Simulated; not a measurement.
A set of 12 reactions (ligand exchange), with CCSD(T)/CBS values in kJ/mol:

```csv
reaction,ΔE
`F[SiH2]C[SiH2]F` + `N[SiH](O)F` → `O[SiH](F)N[SiH2]F` + `C[SiH2]F`,-66.3
`[CH3][AlH][SiH2][AlH2]` + HCl → `[CH3][AlH][SiH2]Cl` + `[AlH3]`,-66.3
`CO[SiH2]C` + `O[SiH2]S` → `CO[SiH2]S[SiH2]O` + CH₄,-86.5
`[AlH2][CH2][InH2]` + `O=CN[SiH3]` → `O=C[N]([AlH2])[SiH3]` + `[CH3][InH2]`,-68.3
`CB[SiH](N)N` + CH₃NH₂ → `CN[SiH](N)N` + `BC`,-101.7
`F[SiH2][CH2][GeH3]` + `[OH][GeH3]` → `F[SiH2][O][GeH3]` + `[CH3][GeH3]`,-119.2
`[CH3][AlH][SiH2][AlH2]` + `FCS` → `FC[S][AlH2]` + `[CH3][AlH][SiH3]`,-103.3
`[Cl][Al]([Cl])[GeH3]` + `C[SeH]` → `C[Se][Al]([Cl])[Cl]` + GeH₄,-84.3
`CB[Si](F)(F)F` + CH₃NH₂ → `CN[Si](F)(F)F` + `BC`,-93.8
`CC([SiH3])(Cl)Cl` + `[OH][Ga]([OH])[SH]` → `[OH][Ga]([SH])[O][SiH3]` + `CC(Cl)Cl`,-111.2
`C=[N][AlH][SiH3]` + `N=C(N)O` → `N=C(N)O[SiH3]` + `C=[N][AlH2]`,-71.2
`FC([SiH3])Cl` + `OPS` → `OP([SiH3])S` + `FCCl`,-30.3
```

Gas-phase electronic energies from the program, PBE0-D4/def2-TZVP geometries. CCSD(T)/CBS adds triple-zeta CCSD(T) − MP2 to the extrapolated MP2 energy (def2 sets, frozen cores). This one scheme is used for every species. Functionals use def2-TZVPP. Elements past krypton have def2 core potentials. For Ga, Ge, In, Se outer-core shells are correlated without core-valence functions, which leaves a few kJ/mol of doubt a bond. Scalar relativity is left out up to krypton. One conformer a species, not always the lowest. Close contacts that the SMILES don't draw, and that count in the energies: Al···F 2.00 Å in `FC[S][AlH2]`.

(1) Give the mean, mean absolute and largest difference (level minus CCSD(T)/CBS, kJ/mol) for: r2SCAN-D4, PBE0-D4, ωB97X-V, ωB97M-V, B2PLYP, PBE, r2SCAN, PBE0, HF/def2-TZVPP, SCS-MP2/def2-TZVPP, CCSD/def2-TZVPP, CCSD(T)/def2-TZVPP, HF/def2-QZVPP, SCS-MP2/def2-QZVPP. (Estimate.)

The largest T1 diagnostic in the set is 0.015, for `O=C[N]([AlH2])[SiH3]` (customary mark 0.02).

CCSD(T)/CBS is a level of theory with its own doubt, and the functionals carry their triple-zeta basis error, so these figures describe this set and don't rank the functionals.

## Answers

(1) The calculation gave: 
```tsv
level	mean	mean absolute	largest
r2SCAN-D4	1.6	2.9	7.5
PBE0-D4	6.5	8.5	18.6
ωB97X-V	0.4	2.0	-5.1
ωB97M-V	-1.8	2.6	-8.5
B2PLYP	-1.4	3.3	-7.8
PBE	12.8	13.9	27.4
r2SCAN	2.0	2.9	8.1
PBE0	7.9	9.1	20.7
HF/def2-TZVPP	-9.9	13.7	-34.9
SCS-MP2/def2-TZVPP	-5.1	5.9	-11.1
CCSD/def2-TZVPP	-0.5	3.2	-7.8
CCSD(T)/def2-TZVPP	0.3	1.9	4.9
HF/def2-QZVPP	-10.5	14.8	-36.4
SCS-MP2/def2-QZVPP	-5.5	6.2	-12.6
```

Wall-clock times of runs on species here (2 to 14 atoms): PBE0-D4/def2-TZVPP single point (45 runs), 0.2 to 9.6 s each on 2 to 4 threads, plus one NVIDIA H100 GPU for 2 of the runs; B97M-V/def2-TZVPP single point (40 runs), 0.7 to 25 s each on 2 to 4 threads, plus one NVIDIA H100 GPU for one of the runs; MP2/def2-QZVPP single point (35 runs), 3.3 to 59 s each on 2 to 4 threads, plus one NVIDIA H100 GPU for 2 of the runs; PBE0-D4/def2-TZVP vibrational analysis (39 runs), 1.5 s to 9.6 min each on 2 to 4 threads. They ran on various AMD EPYC, Arm Neoverse and Intel Xeon processors (where recorded). Some hosts and some GPUs were shared with other jobs. The program was a development build.
